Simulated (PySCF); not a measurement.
**Does the structure fit the spectrum?**

A compound C₆H₁₁ClOSi gives the data below (simulated from a calculation) and was assigned the structure `CO[C@@H]1C=CCC[Si@@H]1Cl`.

13C{1H} NMR (computed): δ 114.5 (C), 85.0 (C), 76.9 (CH), 59.4 (CH3), 12.8 (CH3), 5.8 (CH3).

1H NMR (400 MHz, computed): δ 5.14 (d, 1H), 3.49 (s, 3H), 3.15 (m, 1H), 2.08 (s, 3H), 1.42 (d, 3H).

Theory: shielding tensors at PBE0/pcSseg-1 (GIAO), geometry: GFN2-xTB, in PySCF (fast rotation and ring inversion assumed for equivalent nuclei, in vacuum, no relativistic terms, a single conformation).

Scale: TMS for 1H and 13C (reference shieldings calculated alike).

Question: Compare with the shifts computed for the proposed structure, pairing carbons in order of shift.

Answer: Numbering as in the mapped SMILES `[CH3:1][O:2][C@@H:3]1[CH:4]=[CH:5][CH2:6][CH2:7][Si@@H:8]1[Cl:9]`. Each H is labelled by its parent atom.

```
atom  computed for proposal  given list  difference
  C4                  139.3       114.5       +24.8
  C5                  135.0        85.0       +50.0
  C3                   76.4        76.9        -0.5
  C1                   61.2        59.4        +1.8
  C6                   24.7        12.8       +11.9
  C7                   15.0         5.8        +9.2
```

The rms difference is 23.6 ppm and the largest +50.0 ppm at C5 (alkene CH). The carbon types in order of shift don't match either: CH, CH, CH, CH3, CH2, CH2 for the proposal against C, C, CH, CH3, CH3, CH3 in the data. The proposal doesn't fit.

Question: Which isomer fits?

Answer: SMILES CC#C[Si@@H](Cl)[C@H](C)OC.

- Carbon types of the structure: 2 × C, 1 × CH, 3 × CH3, leaving 1 H on heteroatoms.
- δC 114.5, 85.0: alkyne carbon.
- δC 76.9: sp3 CH bonded to O and Si; deshielded by the electronegative neighbour.
- δH 3.49: hydrogen on a methyl carbon bonded to O; its carbon carries O, an electronegative neighbour.
- δH 3.15: hydrogen on an sp3 CH bonded to O and Si; its carbon carries O, which withdraws density.

Other isomers checked: CCCOC1=C([SiH2]Cl)C1 (rms 26.5 ppm); CCC(=O)/C(Cl)=C/[SiH2]C (rms 54.2 ppm).

The shifts were computed for this structure.

Shifts are as computed. Against solution values, carbons near 30 ppm lie about +3 ppm off and those near 130 ppm about +5 ppm. Of 1211 compounds with measured shifts, 218 miss one by over three times the rms of a fit or turn the order of signals round; such compounds aren't used in these exercises. No couplings were computed; multiplicities are counted from neighbouring protons, with m where these are inequivalent, close in shift, in a saturated or five-membered ring or joined by F or P, and br s for small geminal =CH2 splittings.

Timing: 4 timed runs behind this (PBE0/pcSseg-1 NMR shielding; inputs of 20 atoms) took 46 s to 2 min of wall time each, on one thread of various Arm Neoverse and Intel Xeon processors. The hosts were shared with other jobs.
